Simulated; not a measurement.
Isoelectronic series with 32 electrons, each ion in its NIST ground configuration. All-electron calculation, scalar-relativistic Kohn-Sham, SCAN, spin-unpolarised, spherical densities, finite nucleus; meta-GGA in the generalised Kohn-Sham scheme; Fermi nuclear charge, rms radius of each element as measured or else 0.836 A^(1/3) + 0.57 fm. Program: a radial shooting solver on a logarithmic mesh with Libxc functionals. Total energies (hartree) and mean radii <r> (bohr):

ion        configuration  E (hartree)      4p      4s      3d      3p
Ge     [Ar] 3d10 4s2 4p2  -2099.35292   2.860   2.126  0.7356  0.6462
Rb5+   [Ar] 3d10 4s2 4p2  -2974.77647   1.464   1.336  0.5209  0.5167
Mo10+  [Ar] 3d10 4s2 4p2  -4018.75388   1.063   1.006  0.4100  0.4273
Ag15+  [Ar] 3d10 4s2 4p2  -5234.26796  0.8452  0.8128  0.3398  0.3634
Te20+  [Ar] 3d10 4s2 4p2  -6625.49707  0.7041  0.6831  0.2906  0.3155
La25+  [Ar] 3d10 4s2 4p2   -8197.5924  0.6041  0.5889  0.2540  0.2784
Sm30+  [Ar] 3d10 4s2 4p2   -9956.6711  0.5290  0.5169  0.2256  0.2488
Ho35+  [Ar] 3d10 4s2 4p2  -11910.0429  0.4704  0.4598  0.2030  0.2246
Hf40+  [Ar] 3d10 4s2 4p2  -14066.2729  0.4231  0.4132  0.1844  0.2044
Ir45+  [Ar] 3d10 4s2 4p2  -16435.6326  0.3842  0.3743  0.1688  0.1873
Pb50+  [Ar] 3d10 4s2 4p2  -19030.1705  0.3515  0.3413  0.1557  0.1726
Fr55+  [Ar] 3d10 4s2 4p2  -21864.2022  0.3236  0.3127  0.1443  0.1598
U60+   [Ar] 3d10 4s2 4p2  -24955.4050  0.2995  0.2877  0.1345  0.1486
Bk65+  [Ar] 3d10 4s2 4p2  -28326.4670  0.2784  0.2654  0.1258  0.1386
No70+  [Ar] 3d10 4s2 4p2  -32002.4999  0.2598  0.2455  0.1181  0.1297
Bh75+  [Ar] 3d10 4s2 4p2  -36017.6019  0.2432  0.2274  0.1113  0.1217

Run times: 16 timed runs behind this needed 0.11 to 0.16 s of wall time each (median 0.12 s), on one thread (processor not recorded).
